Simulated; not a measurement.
Question: Charge is removed step by step from the 3p level of neutral phosphorus, starting from [Ne] 3s2 3p3. Calculated with a radial shooting solver on a logarithmic mesh with Libxc functionals: non-relativistic Kohn-Sham, LDA (Slater exchange, Perdew-Wang correlation), spin-unpolarised, spherical densities, point nucleus. At the starting occupation the eigenvalue is -5.607 eV. Estimate the energy to remove one whole electron from this level, the eigenvalue at the end, and how far E(n) bends from a straight line.

Answer: Delta-SCF 9.827 eV; final eigenvalue -14.312 eV; the deviation from the straight line is -1.090 eV at 0.5 electron removed, the largest on the grid computed. Slater's transition state (half an electron removed) gives 9.761 eV. Integrating minus the eigenvalue over the occupation (Janak's theorem) gives 9.827 eV. The mean slope of the eigenvalue, de/dn, is 8.71 eV per electron. Ionisation energy of P in the NIST Atomic Spectra Database: 10.487 eV (measured).

Beside tabulated values, note that spin-unpolarised runs miss the spin-polarisation part of the exchange energy of open shells.

Cost: 11 timed runs behind this took 0.07 to 0.08 s of wall time each (median 0.08 s), on one thread (processor not recorded).
